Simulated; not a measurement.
All-electron atom: the actinium ion Ac53+ in [Kr]. Method: scalar-relativistic Kohn-Sham, PBEsol, spin-polarised, spherical densities, finite nucleus; Fermi nuclear charge, rms radius 5.6697 fm; computed with a radial shooting solver on a logarithmic mesh with Libxc functionals.

Unscreened Slater integrals over Kohn-Sham orbitals (hartree). They are taken over the spin-up orbitals. Empty in this configuration: 4d.

integral,value
"F0(4p,4p)",2.8091
"F2(4p,4p)",1.4555
"F0(4p,4s)",2.8625
"G1(4p,4s)",1.9186
"F0(4p,3d)",3.5518
"F2(4p,3d)",1.0415
"G1(4p,3d)",0.33605
"G3(4p,3d)",0.34229
"F0(4p,3p)",3.4921
"F2(4p,3p)",1.1108
"G0(4p,3p)",0.30386
"G2(4p,3p)",0.36392
"F0(4p,4d)",2.8213
"F2(4p,4d)",1.4370
"G1(4p,4d)",1.7723
"G3(4p,4d)",1.1411
"F0(4s,4s)",2.9220
"F0(4s,3d)",3.6507
"G2(4s,3d)",0.35728
"F0(4s,3p)",3.5876
"G1(4s,3p)",0.37030
"F0(4s,4d)",2.8776
"G2(4s,4d)",1.4275
"F0(3d,3d)",6.4195
"F2(3d,3d)",3.2919
"F4(3d,3d)",2.1230
"F0(3d,3p)",6.0059
"F2(3d,3p)",2.8876
"G1(3d,3p)",3.1405
"G3(3d,3p)",2.0826
"F0(3d,4d)",3.6252
"F2(3d,4d)",1.1083
"F4(3d,4d)",0.56404
"G0(3d,4d)",0.34860
"G2(3d,4d)",0.45217
"G4(3d,4d)",0.35885
"F0(3p,3p)",5.7691
"F2(3p,3p)",2.8785
"F0(3p,4d)",3.5323
"F2(3p,4d)",1.1096
"G1(3p,4d)",0.27051
"G3(3p,4d)",0.28707
"F0(4d,4d)",2.8436
"F2(4d,4d)",1.4436
"F4(4d,4d)",0.98582

The run behind this took 0.17 s on one thread (processor not recorded).
